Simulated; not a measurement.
# Match the barriers

Saddle point of CH$_{10}$AsNSi, closed shell (CH₇NSi ([CH3][NH][SiH3]) + AsH₃ → SiAsH₅ ([SiH3][AsH2]) + CH₅N ([CH3][NH2]); bonds formed: Si1–As8, N2–H7; bonds broken: Si1–N2, H7–As8), PBE0-D4/def2-TZVP structure:

```
14
angstrom
Si -0.0903 0.0324 1.5883
N 0.5440 -0.5898 -0.0329
C -0.4241 -1.3802 -0.8113
H 0.8787 0.9385 2.2259
H -1.4963 0.4562 1.4890
H -0.0630 -1.2715 2.3273
H 0.6321 0.4218 -0.4722
As 0.0021 2.4926 -0.4389
H 1.4398 -1.0677 0.0562
H -1.2438 -0.7122 -1.0827
H -0.8066 -2.2154 -0.2244
H 0.0420 -1.7538 -1.7221
H -0.7469 2.0872 -1.7104
H 1.3320 2.5620 -1.1918
```

Basis: def2-TZVPP, with def2-QZVPP for the basis limit; cores frozen in the correlated methods. Filled d shells of the heavier atoms are correlated. The def2 sets are not built for correlating such inner shells, so the correlated values are less sure here. Extrapolation: Hartree–Fock as exp(−7.88 √X), correlation as X^−2.97. Four methods, as single points on the PBE0-D4 structures, gave these electronic barriers from the start structure: 23.58, 26.11, 29.50, 41.76 kcal/mol.

(1) The methods were, in alphabetical order, HF, MP2, PBE-D4, PBE0-D4. Which gave which? (A judgement: the text doesn't fix the answer.)

No T1 diagnostic of these runs exceeds 0.012.

Answers

(1) The calculation gives: PBE-D4 23.58; PBE0-D4 26.11; MP2 29.50; HF 41.76 kcal/mol. For comparison, CCSD(T) at an estimated basis limit (MP2 extrapolated from triple and quadruple zeta, plus CCSD(T) − MP2 in triple zeta) gives 29.09 kcal/mol.

Labels in which every atom is bracketed show which atoms are joined, not bond orders.

For scale, one of the runs: CCSD(T)/def2-TZVPP, 292 basis functions, launched by `dft run in.yaml --threads 8 --pin off --events-out ev --progress --plain --max-ram 19148MiB`. The run took 4 min on 8 CPU threads of an Arm Neoverse V1 (shared host), with 8.8 GiB of host memory at its peak.
